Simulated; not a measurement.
All-electron atom: U2+ in [Rn] 5f3 7p1 (not the ground configuration).

Calculated with a radial shooting solver on a logarithmic mesh with Libxc functionals: scalar-relativistic Kohn-Sham, BLYP, spin-unpolarised, spherical densities, point nucleus.

Energy parts (eV):
| part | energy |
|---|---|
| total | -761360.50 |
| kinetic | 896703.99 |
| electron-nucleus | -1927054.22 |
| Hartree | 281850.41 |
| exchange-correlation | -12860.69 |

Orbitals (lengths in bohr, moments of r in powers of bohr; <r^-3> diverges for s and p1/2):
1s: occ. 2; eigenvalue (eV) -116136.5
2s: occ. 2; eigenvalue (eV) -21727.46
2p: occ. 6; eigenvalue (eV) -18040.68; <r^-3> 47550
3s: occ. 2; eigenvalue (eV) -5497.304
3p: occ. 6; eigenvalue (eV) -4474.515; <r^-3> 11530
3d: occ. 10; eigenvalue (eV) -3590.466; <r^-3> 1281
4s: occ. 2; eigenvalue (eV) -1412.374
4p: occ. 6; eigenvalue (eV) -1078.492; <r^-3> 3031
4d: occ. 10; eigenvalue (eV) -743.5354; <r^-3> 306.7
4f: occ. 14; eigenvalue (eV) -388.4536; <r^-3> 68.44
5s: occ. 2; eigenvalue (eV) -326.0360
5p: occ. 6; eigenvalue (eV) -222.8803; <r^-3> 716.5
5d: occ. 10; eigenvalue (eV) -114.6525; <r^-3> 58.85
5f: occ. 3; eigenvalue (eV) -18.8792; <r^-3> 5.621
6s: occ. 2; eigenvalue (eV) -63.6328
6p: occ. 6; eigenvalue (eV) -38.7228; <r^-3> 117.8
7p: occ. 1; eigenvalue (eV) -11.4099; <r^-3> 18.81

The highest occupied level is 7p at -11.410 eV. Summed over all electrons, <r^2> = 73.68 bohr^2, which gives a Langevin (diamagnetic) susceptibility term of -58.4 x 10^-6 cm^3/mol.

Timing: the calculation behind this took 0.21 s of wall time on one thread (processor not recorded).
